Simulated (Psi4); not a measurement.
Internal rotation in SMILES [SiH3]CCl (CH₅ClSi). Scanned: dihedral H4–Si1–C2–Cl3; all other coordinates were relaxed at B3LYP-D3(BJ)/def2-SVP.

Geometry of the scan point at 60° (Å):
```
8

Si     0.9495    -0.0684    -0.0152
C     -0.9475    -0.1235    -0.0184
Cl    -1.5445    -0.6351    -1.6514
H      1.4182     0.9054    -1.0381
H      1.4195     0.3607     1.3365
H      1.4842    -1.4231    -0.3207
H     -1.3374    -0.8419     0.7173
H     -1.3856     0.8611     0.2009
```

Calculation: DF-MP2 (frozen core)/cc-pVTZ // B3LYP-D3(BJ)/def2-SVP in Psi4.

Scanned values (°): 0, 10, 20, 30, 40, 50, 60, 70, 80, 90, 100, 110.

Question: Describe the profile: where are the wells and the tops?

Answer: Lower than their neighbours: 60° (0.00 kJ/mol). Higher than their neighbours: 0° (10.47 kJ/mol, end of the scan), 110° (9.67 kJ/mol, end of the scan). The whole profile spans 10.47 kJ/mol.
